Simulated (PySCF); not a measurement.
These compounds are isomers of formula C6H11N3Si.

A. `C[Si](C)(C)c1cncnn1`
B. SMILES C[Si](C)(C)c1ccnnn1
C. `C=CCn1nc(C)c([SiH3])n1`
D. `C[Si](C)(C)c1cnncn1`
E. `InChI=1S/C6H11N3Si/c1-4-6(5-2-3-5)9(10)8-7-4/h5H,2-3H2,1,10H3`

Spectrum 1. ¹H NMR (500 MHz, computed): δ 6.38 (m, 1H), 5.69 (m, 1H), 5.47 (m, 1H), 4.94 (d, 2H), 4.50 (s, 3H), 2.56 (s, 3H). ¹³C{¹H} NMR (computed): δ 157.0 (C), 143.5 (CH), 139.0 (C), 125.8 (CH2), 60.3 (CH2), 13.5 (CH3).

Spectrum 2. ¹H NMR (500 MHz, computed): δ 9.13 (d, 1H), 7.37 (d, 1H), 0.46 (s, 9H). ¹³C{¹H} NMR (computed): δ 172.1 (C), 151.8 (CH), 128.5 (CH), -1.2 (CH3).

Spectrum 3. ¹H NMR (500 MHz, computed): δ 9.93 (s, 1H), 8.69 (s, 1H), 0.46 (s, 9H). ¹³C{¹H} NMR (computed): δ 175.7 (C), 161.7 (CH), 156.9 (CH), -1.5 (CH3).

Spectrum 4. ¹H NMR (500 MHz, computed): δ 5.29 (s, 3H), 2.56 (s, 3H), 1.97 (m, 1H), 0.97 (m, 2H), 0.69 (m, 2H). ¹³C{¹H} NMR (computed): δ 146.3 (C), 145.9 (C), 13.0 (CH3), 7.7 (CH2), 7.5 (CH).

Spectrum 5. ¹H NMR (500 MHz, computed): δ 9.99 (s, 1H), 9.70 (s, 1H), 0.39 (s, 9H). ¹³C{¹H} NMR (computed): δ 173.7 (C), 163.1 (CH), 161.6 (CH), -1.4 (CH3).

- geometry from GFN2-xTB
- σ from GIAO-PBE0/pcSseg-1
- program: PySCF
- no solvent, no relativistic terms, one averaged value for each set of equivalent atoms, one computed conformer

Scale: ¹H (31.72 ppm), ¹³C (186.93 ppm) against TMS (reference shieldings calculated alike). Where no couplings were computed, multiplicities follow the n + 1 count of equivalent neighbours, and m marks all less simple cases (inequivalent or close neighbours, rings, F or P nearby). Shifts are as computed. Against solution values, carbons near 30 ppm lie about +3 ppm off and those near 130 ppm about +5 ppm. Of 1211 compounds with measured shifts, 218 miss one by over three times the rms of a fit or turn the order of signals round; such compounds aren't used in these exercises.

Question: Match each spectrum to its structure.

Answer: 1–C, 2–B, 3–A, 4–E, 5–D.

- Spectrum 1 (C): 6 ¹³C signals; δC 143.5 is an alkene CH; δC 125.8 is a terminal =CH2 carbon.
- Spectrum 2 (B): 4 ¹³C signals; δC 151.8 is an aromatic CH next to a ring nitrogen; δC 128.5 is an aromatic CH.
- Spectrum 3 (A): 4 ¹³C signals; δC 156.9 is an aromatic CH next to a ring nitrogen; δC -1.5 is a methyl carbon bonded to Si.
- Spectrum 4 (E): 5 ¹³C signals; δC 13.0 is a methyl carbon on an aromatic ring; δC 7.7 is a three-membered-ring carbon.
- Spectrum 5 (D): 4 ¹³C signals; δC 161.6 is an aromatic CH next to a ring nitrogen; δC -1.4 is a methyl carbon bonded to Si.

Cost: 5 timed runs behind this (PBE0/pcSseg-1 NMR shielding; inputs of 21 atoms) took 90 s to 2.4 min of wall time each (median 2.1 min), on one thread of Arm Neoverse N1 (where recorded). Some hosts were shared, so the times are rough.
